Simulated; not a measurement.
Reactions of CH$_{3}$BCl$_{2}$, SMILES `CB(Cl)Cl`.

Computed with an electronic-structure code on PBE0-D4/def2-TZVP structures; ΔE is electronic, products minus reactants. CCSD(T)/CBS is the MP2 limit (def2-TZVPP, def2-QZVPP) plus CCSD(T) − MP2 in def2-TZVPP, frozen cores. This one scheme is used for every species, atoms too. No spin–orbit coupling; open shells (•) take unrestricted orbitals. Spin–orbit coupling would lower the free atoms: a little for B, C, Cl. For Br outer-core shells are correlated without core-valence functions, so the limit isn't a true one: a few kJ/mol of doubt a bond, and 10 to 20 or more in all where bonds break to atoms. Scalar relativity is left out up to krypton. Each species was taken in one conformer, which may not be the lowest.

Task: Order these by ΔE at CCSD(T)/CBS, lowest first. (An estimate is asked.)
A. `CB(Cl)Cl` + HBr → `CB(Cl)Br` + HCl
B. `CB(Cl)Cl` + `O[SiH3]` → `CB(Cl)O[SiH3]` + HCl
C. `CB(Cl)Cl` + `[SiH3]N[SiH3]` → `CB(Cl)N([SiH3])[SiH3]` + HCl
D. `CB(Cl)Cl` → B• + C• + 2 Cl• + 3 H•
E. `CB(Cl)Cl` + NH₃ → `CB(N)Cl` + HCl
F. `CB(Cl)Cl` + `N=CCO` → `COCC=N` + `ClBCl`
G. `CB(Cl)Cl` + CH₃OH → `COB(Cl)Cl` + CH₄
H. `CB(Cl)Cl` + H₂ → `CBCl` + HCl

Result: G (-1.33 eV), B (-0.57 eV), E (-0.42 eV), C (-0.27 eV), A (+0.07 eV), H (+0.71 eV), F (+1.19 eV), D (+26.87 eV).

Largest T1 diagnostic: 0.014, for B•.

Wall times of runs on species here: PBE0-D4/def2-TZVP vibrational analysis (17 runs), 0.15 s to 5.3 min each. They ran on 2 to 4 threads of AMD EPYC 7R13 or Arm Neoverse V1 (where recorded), plus one NVIDIA H100 GPU for one of the runs. Some shared hosts and GPUs; development build.
